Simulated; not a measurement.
```yaml
crystal:
  periodic: [false, false, false]
  atoms:
    - {symbol: Ga, position_ang: [0.025432, 0.014123, -2.586409]}
    - {symbol: As, position_ang: [-0.000568, 0.003781, -0.051802]}
    - {symbol: C, position_ang: [0.722102, 1.579209, 0.833344]}
    - {symbol: C, position_ang: [-1.744287, -0.163634, 0.796107]}
    - {symbol: C, position_ang: [0.998046, -1.427985, 0.808457]}
    - {symbol: H, position_ang: [0.668557, 1.476542, 1.927538]}
    - {symbol: H, position_ang: [0.149379, 2.462555, 0.515975]}
    - {symbol: H, position_ang: [1.768999, 1.714023, 0.525232]}
    - {symbol: H, position_ang: [-2.378280, 0.677344, 0.480024]}
    - {symbol: H, position_ang: [-2.215721, -1.099414, 0.462715]}
    - {symbol: H, position_ang: [-1.651558, -0.165683, 1.892510]}
    - {symbol: H, position_ang: [0.592934, -2.395280, 0.477762]}
    - {symbol: H, position_ang: [2.050921, -1.367011, 0.497351]}
    - {symbol: H, position_ang: [0.930617, -1.353493, 1.904180]}
    - {symbol: H, position_ang: [1.581662, 0.135595, -2.812089]}
    - {symbol: H, position_ang: [-0.853937, 1.300519, -2.829481]}
    - {symbol: H, position_ang: [-0.644288, -1.391182, -2.841393]}
basis:
  gaussian: {orbitals: "6-31G*", final_grid: {core_spheres: 1, valence_spheres: 1, degree: 5}}
hamiltonian: {xc: {name: PBE}}
scf: {omitted_lower_state_checks: [starts]}
output: {forces: true}
```

```sh
$ dft run in.yaml --threads 2 --pin off --events-out ev --progress --plain --max-ram 32768MiB --backend cpu
```

It prints (some lines left out):

```
Functional definition: PBE
1808 factors; their error is unknown
mean field evaluation 1: about -116475.4080 eV, gradient 7.9e1 eV
mean field evaluation 2: about -116458.2151 eV, gradient 1.1e2 eV
mean field evaluation 4: about -116488.7593 eV, gradient 4.3e0 eV
mean field evaluation 8: about -116421.1474 eV, gradient 2.9e2 eV
mean field evaluation 16: about -116511.6508 eV, gradient 1.2e-1 eV
mean field -116511.65083066 eV, -4281.7241935932 hartree, gradient 6.9e-5 eV, S^2 0.000000; 0 other end points of the search recorded, 0 dependent functions left out
reference -116511.65096021 eV, -4281.7241983543 hartree; 47, 47 occupied and 92, 92 virtual orbitals, 1808 factors
Total energy: -116511.65096021 eV, -4281.7241983543 hartree
Atom 0 at     0.025432     0.014123    -2.586409 Å, force    -1.417333    -2.358848    -4.195265 eV/Å
Atom 1 at    -0.000568     0.003781    -0.051802 Å, force    -3.175799    -6.462239     1.986886 eV/Å
Atom 2 at     0.722102     1.579209     0.833344 Å, force     3.158246     6.915947    -1.358996 eV/Å
Atom 3 at    -1.744287    -0.163634     0.796107 Å, force    -6.538604     1.111839    -0.230097 eV/Å
Atom 4 at     0.998046    -1.427985     0.808457 Å, force     5.078596    -4.322210    -0.113878 eV/Å
Atom 5 at     0.668557     1.476542     1.927538 Å, force     0.189552     0.394104    -0.000571 eV/Å
Atom 6 at     0.149379     2.462555     0.515975 Å, force     0.860795    -2.195312     1.150360 eV/Å
Atom 7 at     1.768999     1.714023     0.525232 Å, force    -2.193672    -0.753345     1.128627 eV/Å
Atom 8 at    -2.378280     0.677344     0.480024 Å, force     1.478416    -1.770259     0.248877 eV/Å
Atom 9 at    -2.215721    -1.099414     0.462715 Å, force     1.216626     2.262440    -0.092998 eV/Å
Atom 10 at    -1.651558    -0.165683     1.892510 Å, force     0.527538     0.638911    -0.431200 eV/Å
Atom 11 at     0.592934    -2.395280     0.477762 Å, force     0.927371     2.350233    -0.107526 eV/Å
Atom 12 at     2.050921    -1.367011     0.497351 Å, force    -2.233412    -0.032844     0.255928 eV/Å
Atom 13 at     0.930617    -1.353493     1.904180 Å, force     0.182822     0.831447    -0.370464 eV/Å
Atom 14 at     1.581662     0.135595    -2.812089 Å, force     2.610071     1.326272     0.560833 eV/Å
Atom 15 at    -0.853937     1.300519    -2.829481 Å, force    -0.422396     2.733198     0.721840 eV/Å
Atom 16 at    -0.644288    -1.391182    -2.841393 Å, force    -0.248816    -0.669334     0.847645 eV/Å
Dipole moment:    -0.039235    -0.070212     1.133873 e Å
Checks for a lower state left out: starts
```

In this input the integration grid is far too coarse. Self-consistency was reached. The result belongs to that input, not to the species as meant.

The 6-31G sets use Cartesian d functions.

Run time: the calculation behind this (17 atoms in its input) took 3 s of wall time on 2 threads of AMD EPYC 7R13. The host was shared with other jobs. The program was a development build.
